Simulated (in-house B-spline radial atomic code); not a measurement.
Configurations of Fr+, with energies counted from [Xe] 4f14 5d10 6s2 6p6. Level of theory: Dirac-Hartree-Fock, average of configuration, Fermi nucleus of rms radius 5.6951 fm; calculated with a radial B-spline atomic code at the basis-set limit. Energies include first-order Breit, QED and recoil terms.

Occupations are held fixed; configurations that lie above the ionisation limit could autoionise.

```json
{"configuration": "[Xe] 4f14 5d10 6s1 6p6 (9f5/2)1", "E - E(ref) (eV)": "39.828", "highest orbital": "9f5/2", "its <r> (bohr)": "40.95"}
{"configuration": "[Xe] 4f14 (5d3/2)4 (5d5/2)5 (5g7/2)1 6s2 6p6", "E - E(ref) (eV)": "66.273", "highest orbital": "5g7/2", "its <r> (bohr)": "13.74"}
{"configuration": "[Kr] 4d10 4f14 5s2 (5p1/2)2 (5p3/2)3 5d10 6s2 6p6 8s1", "E - E(ref) (eV)": "152.93", "highest orbital": "8s1/2", "its <r> (bohr)": "9.165"}
{"configuration": "[Kr] 4d10 4f14 5s2 (5p1/2)1 (5p3/2)4 5d10 6s2 6p6 (10d5/2)1", "E - E(ref) (eV)": "191.92", "highest orbital": "10d5/2", "its <r> (bohr)": "33.24"}
{"configuration": "[Xe] (4f5/2)5 (4f7/2)8 5d10 6s2 6p6 (10d3/2)1", "E - E(ref) (eV)": "269.75", "highest orbital": "10d3/2", "its <r> (bohr)": "32.97"}
{"configuration": "[Kr] (4d3/2)3 (4d5/2)6 4f14 5s2 5p6 5d10 6s2 6p6 (10p1/2)1", "E - E(ref) (eV)": "614.01", "highest orbital": "10p1/2", "its <r> (bohr)": "25.36"}
```

(1) Order these further configurations by energy, lowest first.
A. [Xe] 4f14 5d10 6s2 (6p1/2)1 (6p3/2)4 7s1
B. [Xe] 4f14 5d10 6s1 6p6 (10g7/2)1
C. [Kr] (4d3/2)4 (4d5/2)5 4f14 5s2 5p6 5d10 6s2 6p6 7s1
D. [Xe] 4f14 (5d3/2)3 (5d5/2)6 6s2 6p6 (6g7/2)1
E. [Kr] (4d3/2)3 (4d5/2)6 4f14 5s2 5p6 5d10 6s2 6p6 (7f7/2)1

(2) How far above the reference does [Xe] 4f14 (5d3/2)3 (5d5/2)6 6s2 6p6 7s1 lie?

Answers

(1) A (15.657 eV), B (40.197 eV), D (71.943 eV), C (575 eV), E (613.93 eV).

(2) 64.137 eV; its least bound orbital is 7s1/2 with <r> = 4.574 bohr.

Timing: 13 timed runs behind this needed 1.6 to 8.5 s of wall time each (median 3.8 s), on one thread (processor not recorded).
